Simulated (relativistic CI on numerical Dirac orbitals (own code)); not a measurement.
Ta: computed level list

Calculated at this level of theory: Dirac-Coulomb-Breit CI, KLI orbitals optimised for each configuration, model QED (radiative potential, 1s self-energy scaled to tabulated hydrogen-like ionisation energies), valence Slater integrals scaled by 0.85, configuration energies shifted to the measured levels that pair with them (semi-empirical) (own radial code, finite nucleus).

CI space (outside the closed core [Xe] 4f14): 5d3 6s2, 5d3 6s 6p, 5d4 6s, 5d5, 5d2 6s2 6p, 5d 6s2 6p2, 5d3 6p2, 5d3 6s 6d, 5d4 6p, 5d2 6s2 5f, 5d2 6s2 7p, 5d2 6s 6p2, 5d3 6s 7s, 5d2 6s2 7s, 5d4 6d, 5d2 6s2 8s, 5d4 5f, 5d2 6s2 7d, 5d2 6s2 6d, 5d2 6s2 8p, 5d2 6s2 5g, 5d4 7s, 5d3 6d2, 5d2 6s2 6f, 5d3 6s 7p, 5d2 6s2 8d, 5d2 6s2 6g, 5d3 6p 7s, 5d3 6s 8s, 5d3 5f2. Levels of other configurations are missing.

The lowest level is 5d3 6s2 4F_3/2, with 84 % of that term; Hund's rules for 5d3 6s2 give 4F with J = 3/2, in agreement.

```csv
No.,Configuration,Term,J,E (cm⁻¹),%,Lifetime (s)
1,5d3 6s2,4F,3/2,0.0,84,
2,5d3 6s2,4F,5/2,1589.4,88,6.12e+00
3,5d3 6s2,4F,7/2,3318.2,87,4.75e+00
4,5d3 6s2,4F,9/2,4980.1,79,8.73e+00
5,5d3 6s2,4P,3/2,6637.8,59,3.51e+00
6,5d3 6s2,4P,1/2,6750.1,73,3.90e+01
7,5d3 6s2,4P,5/2,9203.6,79,3.90e+00
8,5d3 6s2,2G,7/2,9909.8,85,8.05e-01
9,5d3 6s2,2G,9/2,10843.5,47,7.75e-01
10,5d3 6s2,2D,3/2,10856.0,50,3.53e-01
11,5d3 6s2,2P,1/2,12227.1,77,7.72e-01
12,5d3 6s2,2D,5/2,13263.8,78,5.79e-01
13,5d4(5D) 6s‡,6D,1/2,15060.9,92,1.05e+01
14,5d3 6s2,2H,11/2,15176.6,91,2.12e+00
15,5d3 6s2,2H,9/2,15231.0,56,5.76e-01
16,5d4(5D) 6s‡,6D,3/2,15489.3,84,
17,5d3 6s2,2P,3/2,15898.4,50,3.98e-01
18,5d4(5D) 6s‡,6D,5/2,16240.3,95,
19,5d4(5D) 6s‡,6D,7/2,17101.8,95,1.05e+01
20,5d4(5D) 6s‡,6D,9/2,18089.6,94,1.26e+01
21,5d3 6s2,2F,7/2,18463.9,77,8.95e-01
22,5d3 6s2,2F,5/2,18516.9,75,1.20e+00
23,5d3(4F) 6s<5F> 6p,6G°,3/2,21141.5,88,
24,5d3(4F) 6s<5F> 6p,6G°,5/2,22227.3,88,
25,5d3(4F) 6s<5F> 6p,4D°,1/2,23082.9,46,1.48e-07
26,5d3(4F) 6s<5F> 6p,6G°,7/2,23733.4,91,
27,5d3(4F) 6s<5F> 6p,4D°,3/2,24009.8,43,1.68e-07
28,5d2(3F) 6p‡,4G°,5/2,24731.3,27,6.42e-07
29,5d2(3P) 6p‡,2S°,1/2,24935.4,26,3.37e-07
30,5d3(4F) 6s<5F> 6p,6G°,9/2,25546.6,91,
31,5d3(4F) 6s<5F> 6p,6F°,5/2,25720.1,25,2.60e-07
32,5d2(3F) 6p‡,2D°,3/2,26511.9,25,7.15e-07
33,5d3(4F) 6s<5F> 6p,6F°,1/2,26690.7,72,2.26e-07
34,5d4(3P) 6s‡,4P,1/2,26716.1,52,
35,5d3(4F) 6s<5F> 6p,6F°,3/2,26807.1,43,7.00e-07
36,5d3(4F) 6s<5F> 6p,6F°,5/2,27220.3,19,7.00e-07
37,5d3 6s2,2D,3/2,27305.1,50,
38,5d4(3H) 6s‡,4H,7/2,27569.9,59,
39,5d3(4F) 6s<5F> 6p,6G°,11/2,27647.9,90,
40,5d3(4F) 6s<5F> 6p,6F°,7/2,27749.9,55,3.24e-07
41,5d3 6s2,2D,5/2,27878.5,50,
42,5d2(3F) 6p‡,4G°,7/2,27939.0,36,5.04e-07
43,5d4(3H) 6s‡,4H,9/2,27964.5,57,
44,5d3(4F) 6s<5F> 6p,6F°,5/2,27994.5,37,4.11e-07
45,5d4(5D) 6s‡,4D,3/2,28115.0,41,
```

Energies count from the lowest computed level; ° marks odd parity; lifetimes are radiative, by E1, M1, E2 decay to levels of this space only; some are left blank where a channel outside the calculation adds to the decay or the decay crosses a small, uncertain gap. Percentages are summed over parent terms; the parents shown are those of the largest component, closed shells are left out there, and <> holds an intermediate term. ‡ marks configurations that were not tied to measured data.

The mean weight of the leading LS term, summed over parents, in these 45 levels is 65 %, and that of the leading jj configuration (from the same eigenvectors) 47 %, so LS coupling describes them better.

Configurations whose levels could be paired with our table of measured levels were shifted onto them, all but the ground configuration, by the median error of their levels; single terms can still be off by 1,000 to 2,000 cm⁻¹ or more, and rates follow the energies as ν³ (E1, M1) or ν⁵ (E2). The others borrow a shift and can be off by several thousand cm⁻¹ or more. The fine structure of a lone outer electron comes out too small, for d and f at times inverted, and misplaced configurations move strength between like terms. 7 of the 8 excited levels that our extract of the measured tables holds in this range could be paired (the sources list more); they are missed by 809 cm⁻¹ on average and 2639 at most, after the shifts were fitted to these levels, and levels without a partner can miss by more. Some levels of the ground configuration have no partner and can miss by 10 % or more.

LS names give the leading component of a level, which can be under half, so a name can repeat, a term be missing and a line seem to break the LS rules.

The run behind this took 15 s of wall time on one thread (processor not recorded).
